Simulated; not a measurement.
Reactions of `C=C=C([SiH3])Cl`.

Program: an electronic-structure code. Geometries: PBE0-D4/def2-TZVP. ΔE: electronic, gas phase. CCSD(T)/CBS adds triple-zeta CCSD(T) − MP2 to the extrapolated MP2 energy (def2 sets, frozen cores). This one scheme is used for every species. Functionals use def2-TZVPP. B3LYP here is the variant with VWN-RPA as its local correlation; programs differ in this. def2 core potentials past Kr. For Se, Sn outer-core shells are correlated without core-valence functions, which leaves a few kJ/mol of doubt a bond. Scalar relativity is left out up to krypton. One conformer a species, not always the lowest.

```csv
reaction,CCSD(T)/CBS(def2) (kJ/mol)
`C=C=C([SiH3])Cl` + `F[SiH2][SiH2]Cl` → `F[SiH]([SiH3])[SiH2]Cl` + `C=C=CCl`,13
`C=C=C([SiH3])Cl` + `COB(O)O` → `COB(O)O[SiH3]` + `C=C=CCl`,?
`C=C=C([SiH3])Cl` + `C[SiH2]BO` → `C[SiH2]BO[SiH3]` + `C=C=CCl`,?
`C=C=C([SiH3])Cl` + H₂O → `C=C=C(O)[SiH3]` + HCl,24
`C=C=C([SiH3])Cl` + `O=C[SiH](O)Cl` → `O=C[SiH](Cl)O[SiH3]` + `C=C=CCl`,-90
`C=C=C([SiH3])Cl` + `C=C(O)O` → `C=C(O)[SiH3]` + `C=C=C(O)Cl`,63
`C=C=C([SiH3])Cl` + `C=C=C` → `C=C=C[SiH3]` + `C=C=CCl`,2
`C=C=C([SiH3])Cl` + `CC[SeH]` → `CC[Se][SiH3]` + `C=C=CCl`,-47
`C=C=C([SiH3])Cl` + `O[SiH2][SnH2][OH]` → `O[SiH2][SnH2][SiH3]` + `C=C=C(O)Cl`,74
`C=C=C([SiH3])Cl` + `CO[Si](N)(F)Cl` → `CO[Si](N)([SiH3])Cl` + `C=C=C(F)Cl`,?
```

(1) Fill in the missing values. (Estimate.)

Largest T1 diagnostic: 0.014, for `O=C[SiH](O)Cl`.

Results:

(1) The program gave: `C=C=C([SiH3])Cl` + `COB(O)O` → `COB(O)O[SiH3]` + `C=C=CCl`: -62.7 kJ/mol; `C=C=C([SiH3])Cl` + `C[SiH2]BO` → `C[SiH2]BO[SiH3]` + `C=C=CCl`: -65.6 kJ/mol; `C=C=C([SiH3])Cl` + `CO[Si](N)(F)Cl` → `CO[Si](N)([SiH3])Cl` + `C=C=C(F)Cl`: +273.4 kJ/mol.

Wall times of runs on species here (2 to 14 atoms): PBE0-D4/def2-TZVPP single point (25 runs), 0.2 to 5.5 s each on 2 to 4 threads, plus one NVIDIA H100 GPU for 2 of the runs; PBE0-D4/def2-TZVP vibrational analysis (17 runs), 0.8 s to 3.4 min each on 2 to 4 threads. They ran on various AMD EPYC, Arm Neoverse and Intel Xeon processors (where recorded). Some hosts and some GPUs were shared with other jobs. The program was a development build.
